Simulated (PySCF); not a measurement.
Isomers of C6H12O. Theory: PBE0-D3(BJ)/def2-SVP geometry optimisation, gas phase in PySCF 2.14.0. Energies are electronic, without zero-point or thermal terms, for one conformer each. No frequencies were run at this level. Point groups hold within 0.08 Å.

**Question.** Order them by energy at this level, lowest first, and give relative energies in kcal/mol.
A. `[OH:1][CH2:2][CH:3]1[CH2:4][CH2:5][CH2:6][CH2:7]1` with H–O1–C2–C3 175°, O1–C2–C3–C4 -62°, C2–C3–C4–C5 -165°, C3–C4–C5–C6 23°, C4–C5–C6–C7 2°, C5–C6–C7–C3 -27°
B. `[OH:1][CH:2]1[CH2:3][CH2:4][CH2:5][CH2:6][CH2:7]1` with H–O1–C2–C3 -63°, O1–C2–C3–C4 -179°, C2–C3–C4–C5 -55°, C3–C4–C5–C6 55°, C4–C5–C6–C7 -55°
C. `[CH2:1]=[CH:2][O:3][CH2:4][CH2:5][CH2:6][CH3:7]` with C1–C2–O3–C4 0°, C2–O3–C4–C5 180°, O3–C4–C5–C6 180°, C4–C5–C6–C7 -179° (butyl vinyl ether)

**Answer.** B (0.0), A (10.0), C (30.4).

As drawn, the lowest has an O–H bond, which the highest lacks; the highest has a C=C bond outside aromatic rings, which the lowest lacks.

| SMILES | E (Eh) | E rel (kcal/mol) | dipole (D) | point group | A, B, C (MHz) |
| --- | --- | --- | --- | --- | --- |
| OC1CCCCC1 | -310.52233 | 0.0 | 1.64 | Cs | 4313, 2232, 1620 |
| OCC1CCCC1 | -310.50642 | 10.0 | 1.39 | C1 | 5614, 1696, 1404 |
| C=COCCCC | -310.47388 | 30.4 | 1.03 | Cs | 10596, 930.7, 874.3 |

**Question.** How do the relative energies change in single points at PBE0/pcSseg-1 (no added dispersion term) on the same geometries?

**Answer.** 
```
   SMILES  PBE0-D3(BJ)/def2-SVP (kcal/mol)  PBE0/pcSseg-1 (kcal/mol)  shift
OC1CCCCC1                              0.0                       0.0    0.0
OCC1CCCC1                             10.0                       9.4   -0.6
 C=COCCCC                             30.4                      27.3   -3.1
```

Each column counts from its own lowest isomer. The order is unchanged; the largest shift is 3.1 kcal/mol.

**Question.** As an exercise, what shares would exp(−E/RT) give at 1000 K from these electronic energies alone (no entropy, no degeneracies)?

**Answer.** RT = 1.987 kcal/mol: OC1CCCCC1 99.3 %, OCC1CCCC1 0.7 %, C=COCCCC under 0.1 %.

Wall-clock times with 19 atoms in the input: PBE0/pcSseg-1 NMR shielding (3 runs), 18 to 23 s each; PBE0-D3(BJ)/def2-SVP geometry optimisation (3 runs), 63 s to 2 min each. They ran on one thread (processor not recorded). Each time covers all that its run computed.
